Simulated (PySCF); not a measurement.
Input for PySCF:
```python
from pyscf import gto, scf, dft

mol = gto.M(
    atom='''
Ge   -0.000000   -0.000000   -0.334773
O     0.000000    0.000000    1.339094
''',
    basis='6-31g*',
    charge=0,
    spin=2,
    verbose=4,
)

mf = dft.UKS(mol)
mf.xc = 'b3lyp'
mf.kernel()
```

Problem. Predict the nuclear repulsion energy from PySCF with B3LYP/6-31G*.

Solution. 80.9320 Eh

Problem. Predict the number of basis functions from B3LYP/6-31G*.

Solution. 46

Problem. Give the dipole moment at the level B3LYP/6-31G*.

Solution. 2.35 D

Problem. Predict the Mulliken (on the basis functions themselves) charges in atom order from B3LYP/6-31G*.

Solution. Ge1 0.36, O2 -0.36

Problem. What total energy does B3LYP/6-31G* give?

Solution. -2151.845318 Ha

Problem. Estimate the HOMO energy that B3LYP/6-31G* returns for this input.

Solution. -4.39 eV

These values belong to the triplet set by `spin=2`, which is an excited state: the ground state of GeO is a closed-shell singlet. The HOMO is the highest occupied spin-up level. The SCF solution isn't shown to be the lowest triplet.
